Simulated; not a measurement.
Hg I, configuration [Xe] 4f14 5d10 6s1.5 7s0.5 (fractional occupations, a model configuration). Calculated with a radial shooting solver on a logarithmic mesh with Libxc functionals: Dirac Kohn-Sham, SOGGA, spin-unpolarised, spherical densities, point nucleus.

X-ray form factor f0, the Fourier transform of the density (f0(0) = 80):

sin(theta)/lambda (1/angstrom)  f0 (electrons)
0.05                                    78.557
0.1                                     75.818
0.15                                    72.152
0.2                                     68.076
0.25                                    64.012
0.3                                     60.154
0.4                                     53.305
0.5                                     47.593
0.6                                     42.810
0.8                                     35.139
1                                       29.093
1.25                                    23.310
1.5                                     19.322
2                                       14.958

Time and hardware: the calculation behind this needed 0.23 s of wall time on one thread of Arm Neoverse V2. The host was shared with other jobs.
